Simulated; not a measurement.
Basis sets compared for AlMe2(OH) (C2H7AlO). Total charge 0; singlet. Geometry PBE-D4/def2-SVP. The program on 4 threads of Arm Neoverse V1 on a shared host; times are rough, and most runs start from earlier orbitals.

Cartesian coordinates in Å:
```
Al -0.361 0.051 0.072
C 0.121 -0.903 -1.576
H 1.202 -1.147 -1.635
H -0.129 -0.290 -2.469
H -0.450 -1.850 -1.678
C 0.942 0.750 1.365
H 0.872 0.198 2.328
H 0.743 1.817 1.602
H 1.990 0.668 1.011
O -2.001 0.285 0.399
H -2.930 0.420 0.581
```

Binding counts from free atoms (Al doublet, C triplet, H doublet, O triplet) in the same basis, without a counterpoise term.

```json
{"level": "HF/STO-3G", "functions": "31", "energy (Eh)": "-391.7789", "HOMO (eV)": "-7.38", "LUMO (eV)": "9.79", "binding per atom (eV)": "3.60", "wall time": "0.1 s"}
{"level": "PBE-D4/def2-SVP", "functions": "95", "energy (Eh)": "-397.6126", "HOMO (eV)": "-5.84", "LUMO (eV)": "-0.48", "binding per atom (eV)": "3.87", "wall time": "0.7 s"}
{"level": "PBE0-D4/def2-SVP", "functions": "95", "energy (Eh)": "-397.6570", "HOMO (eV)": "-7.23", "LUMO (eV)": "0.30", "binding per atom (eV)": "3.82", "wall time": "0.85 s"}
```

Estimate the rows for HF/def2-TZVP, PBE-D4/def2-TZVP, PBE0-D4/def2-TZVP (with forces).


```csv
level,functions,energy (Eh),HOMO (eV),LUMO (eV),binding per atom (eV),wall time
HF/def2-TZVP,172,-396.7292,-10.46,2.62,2.86,0.75 s
PBE-D4/def2-TZVP,172,-397.8851,-6.04,-0.68,3.86,1.3 s
PBE0-D4/def2-TZVP (with forces),172,-397.9235,-7.36,0.11,3.80,2.7 s
```
